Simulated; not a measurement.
Species: Ra2+. Configuration: [Rn].

All-electron calculation, non-relativistic Kohn-Sham, PBEsol, spin-polarised, spherical densities, point nucleus; relativity is left out, which matters for an element this heavy. Program: a radial shooting solver on a logarithmic mesh with Libxc functionals.

Energy parts (eV):
part                       energy
total                  -628384.57
kinetic                 628239.37
electron-nucleus      -1490886.48
Hartree                 245146.43
exchange-correlation    -10883.90

Orbitals (lengths in bohr, moments of r in powers of bohr; <r^-3> diverges for s and p1/2; r(max) is where P^2 peaks):
orbital  occ.  eigenvalue (eV)   r(max)  <r^-3>
1s          2        -91548.34  0.01141       -
2s          2        -15719.19  0.06184       -
2p          6        -15183.32  0.04788   24470
3s          2        -3893.528   0.1677       -
3p          6        -3634.002   0.1573    5477
3d         10        -3148.884   0.1228   990.9
4s          2        -951.6524   0.3682       -
4p          6        -834.1721   0.3654    1376
4d         10        -615.7925   0.3539   226.2
4f         14        -315.4523   0.3042   55.90
5s          2        -205.7595   0.7723       -
5p          6        -162.3691   0.8011   304.0
5d         10         -88.0666   0.8783   39.68
6s          2         -39.7508    1.704       -
6p          6         -28.3292    1.889   46.07

The highest occupied level is 6p at -28.329 eV. For comparison, the ionisation energy in NIST's Atomic Spectra Database is 31 eV (theoretical). In exact Kohn-Sham theory the highest level is minus the ionisation energy, but local and semilocal functionals leave it too shallow, through self-interaction and a potential that decays too fast; potentials with the right tail come closer. The electron density at the nucleus is 4.908e+05 e/bohr^3. The density falls to 0.001 e/bohr^3 at r = 3.99 bohr.

The run behind this took 0.26 s (wall time) on one thread (processor not recorded).
